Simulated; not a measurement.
Geometry optimisation, RKS B3LYP-D4/def2-SVP.

input.yaml

```yaml
crystal:
  periodic: [false, false, false]
  atoms:
    - { symbol: B, position_ang: [-0.324, 1.3632, -0.6141] }
    - { symbol: B, position_ang: [-0.3, -0.2398, -0.4313] }
    - { symbol: C, position_ang: [0.4609, -0.8581, 0.7853] }
    - { symbol: Cl, position_ang: [-1.0599, -1.3287, -1.6526] }
    - { symbol: H, position_ang: [-0.9585, 1.8612, -1.5587] }
    - { symbol: H, position_ang: [0.1609, 2.1375, 0.1483] }
    - { symbol: H, position_ang: [0.4623, -1.965, 0.7684] }
    - { symbol: H, position_ang: [1.5967, -0.5324, 0.7466] }
    - { symbol: H, position_ang: [0.05, -0.4842, 1.7912] }
basis:
  gaussian: { orbitals: def2-SVP }
hamiltonian:
  xc: b3lyp
  dispersion: d4
relax:
  f_tol: 0.015
  max_steps: 40
```

Run as:

```bash
$ dft run input.yaml --threads 1 --pin off --max-ram 2048MiB --backend cpu --events-out ev --progress --plain --runs-dir out
```

Problem. Where does it end, and by what steps?

Solution. It converged. After 15 steps the energy has fallen by 0.686 eV; H6 moved furthest, 1.17 Å.

```
step  energy less start (eV)  largest force component (eV/Å)  accepted
   0                  0.0000                           2.569       yes
   1                 -0.2717                           0.921       yes
   2                 -0.3339                           0.310       yes
   3                 -0.3421                           0.130       yes
   4                 -0.3777                           0.246       yes
   5                 -0.4197                           0.409       yes
   6                 -0.4672                           0.612       yes
   7                 -0.5695                           0.450       yes
   8                 -0.6341                           0.456       yes
   9                 -0.6703                           0.145       yes
  10                 -0.6738                           0.160       yes
  11                 -0.6754                           0.335       yes
  12                 -0.6797                           0.243       yes
  13                 -0.6854                           0.082       yes
  14                 -0.6833                           0.121        no
  15                 -0.6861                           0.012       yes
```

```xyz
9
Properties=species:S:1:pos:R:3
B -0.416 1.439 -0.653
B -0.083 -0.177 -0.395
C 0.360 -0.939 0.896
Cl -0.231 -1.088 -1.932
H -1.544 1.871 -0.589
H 0.444 2.225 -0.979
H 0.041 -1.993 0.910
H 1.469 -0.942 0.896
H 0.048 -0.443 1.829
```

Time of the run: 48 s on 1 thread of Arm Neoverse V2, with other jobs on the host, peak memory 0.16 GiB.
